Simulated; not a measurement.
Program: an electronic-structure code. Geometries: PBE0-D4/def2-TZVP. ΔE: electronic, gas phase. CBS: MP2 limit from def2 TZ/QZ plus the TZ coupled-cluster correction, frozen cores. This one scheme is used for every species. DFT in def2-TZVPP. B3LYP here is the variant with VWN-RPA as its local correlation; programs differ in this. For Ge outer-core shells are correlated without core-valence functions, which leaves a few kJ/mol of doubt a bond. Scalar relativity is left out up to krypton. Each species was taken in one conformer, which may not be the lowest.

`C=[C](C)[GeH2][F]` + H–F → `C=C(C)F` + `[F][GeH3]`  (substitution at a C–Ge bond)

```csv
level,ΔE (kJ/mol)
PBE0-D4,43.8
B3LYP-D4,39.7
B3LYP,28.2
HF/def2-TZVPP,25.8
SCS-MP2/def2-TZVPP,57.3
CCSD(T)/def2-TZVPP,55.8
SCS-MP2/def2-QZVPP,59.5
HF/CBS(def2),24.1
```

Task: What does CCSD(T)/CBS give? (Best estimate.)

Result: the program gave: +60.6 kJ/mol. The listed levels differ from it by -16.8, -20.9, -32.4, -34.8, -3.3, -4.8, -1.1, -36.5 kJ/mol.

Largest T1 diagnostic among the species: 0.012.

The D4 term adds +11.5 kJ/mol with B3LYP and +6.3 kJ/mol with PBE0; it sums over pairs of atoms, weighted by their polarisabilities, and B3LYP, whose exchange is more repulsive, gets the larger term. In def2-TZVPP, CCSD(T) changes the Hartree–Fock value by +30.1 kJ/mol (the triples alone add +2.9 kJ/mol) and MP2 changes it by +41.8 kJ/mol.

CCSD(T)/CBS has its own doubt, a few kJ/mol and more with outer-core shells, so smaller differences from it don't rank the levels.

Wall-clock times of runs on species here (2 to 12 atoms): CCSD(T)/def2-QZVPP single point, 0.75 s on 2 threads; B3LYP-D4/def2-TZVPP single point (4 runs), 0.25 to 6 s each on 2 to 4 threads; PBE0-D4/def2-TZVP relaxation (4 runs), 0.76 to 28 s each on 2 to 4 threads; PBE0-D4/def2-TZVP vibrational analysis (3 runs), 1.2 to 53 s each on 2 to 4 threads. The processor was Arm Neoverse V1 (where recorded). Some hosts were shared, and the program was a development build.
